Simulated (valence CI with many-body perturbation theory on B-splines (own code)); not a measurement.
Cm65+: key properties

Level of theory: valence CI with perturbative core correlation (CI+MBPT): three valence electrons over a frozen Dirac-Fock core [Ar] 3d10, a basis of 11 s, 11 p, 9 d, 7 f, 5 g, 2 h, 1 i functions for each j, with the one-electron correlation potential Σ1, the two-electron term Σ2, the three-electron term Σ3, Breit, model QED; selected CI, second order for the rest (own B-spline code, finite nucleus).

The last digits are not significant, and no measured levels were compared; by estimate large intervals hold to a few tenths of a per cent, small ones and those within an open d or f shell to about a per cent.

Levels are named by their leading jj configuration (3d3/2^4 stands for four electrons in 3d with j = 3/2), which in mixed levels can hold well under half, so a name can repeat and another be missing.

Rates and lifetimes use the calculated energies. Strong lines usually hold to 10 to 20 %, long lifetimes can be off by a factor of two.

Task: What is the ground level?

Result: (4s^2 4p1/2) J=1/2, composition 100 % 4s2 4p 2P°, g = 0.651.

Task: Among levels below 1477.3 eV, which E1 lines absorb most strongly from the ground level?

Result: to (4s^2 4d3/2) J=3/2 at 1.928 nm, f = 1.02; to (4s 4p1/2 4p3/2) J=3/2 at 2.183 nm, f = 0.535; to (4s 4p1/2 4p3/2) J=1/2 at 2.174 nm, f = 0.466.

Task: What are the static dipole polarisabilities of the lowest levels?

Result: (4s^2 4p1/2) J=1/2 0.00692 bohr³, of which the core gives 0.000567.

Task: Name the longest-lived excited levels whose lifetime is computed, and their main decay.

Result: (4s 4p3/2 4d5/2) J=9/2 at 1246.0 eV lives 2.80 ns, mostly by M1 to (4s 4p1/2 4d5/2) J=7/2; (4s^2 4p3/2) J=3/2 at 399.1 eV lives 1.22 ns, mostly by E1 to (4s 4p1/2^2) J=1/2.

Task: Where does the other parity begin?

Result: At (4s 4p1/2^2) J=1/2, 160.1 eV.

Task: What is the ionisation energy?

Result: 4884.1 eV; NIST lists 4880 ± 30 eV (theoretical).

Task: How well does LS coupling describe the low levels?

Result: Among the lowest 20 levels the leading LS term, summed over configurations, holds 63 % on average. For single configurations the figures are 62 % in LS and 98 % in jj coupling. Terms mix most in the J = 3/2 level at 804.5 eV, where the leading one holds 32 %.

Time and hardware: the calculation behind this took 1.9 min of wall time on one thread of AMD EPYC 7B13 (Zen 3). The host was shared with other jobs, which can slow a run.
